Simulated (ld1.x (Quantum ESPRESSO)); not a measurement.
**Be (Z = 4): TM pseudisation with PBE, non-relativistic reference atom.**

beryllium (Be), norm-conserving Troullier–Martins (Kleinman–Bylander form), made with ld1.x (Quantum ESPRESSO) 7.5 (PBE, non-relativistic). Core none, reference 1s2 2s2 2p0. Waves: 1s (bound): rc 0.35 bohr; 2p (bound, empty): rc 3.25 bohr. Local part: the p channel. Core correction: none.

Occupied shells without a wave of their own: 2s. They enter only through the test configuration that unscreens the potential.

All-electron outer shells of the reference configuration (PBE, non-relativistic, ld1.x):

```
shell  level (eV)  outermost node (bohr)  outermost maximum (bohr)
   1s     -106.20                      –                      0.27
   2s       -5.61                   0.59                      2.04
   2p       -2.02                      –                      2.28
```

(1) Tests: 1s2 2s1 2p0; 1s2 2s0 2p0; 1s2 2s1.5 2p0; 1s2 2s0 2p1; 1s2 2s1 2p1; 1s2 2s0 2p2; 1s1 2s2 2p0. Which has the largest error in its energy relative to the reference configuration, and how large is it?

A Bessel basis up to 400 Ry misses an occupied level by 0.03 Ry, so cutoffs and ghosts were not judged. The potential misses its own reference levels by up to 0.7 eV.

## Answers

(1) 1s2 2s0 2p0, with -2373 meV (all-electron minus pseudo) on +27.49 eV.

Timing: the run behind this needed 0.96 s of wall time on one thread (processor not recorded).
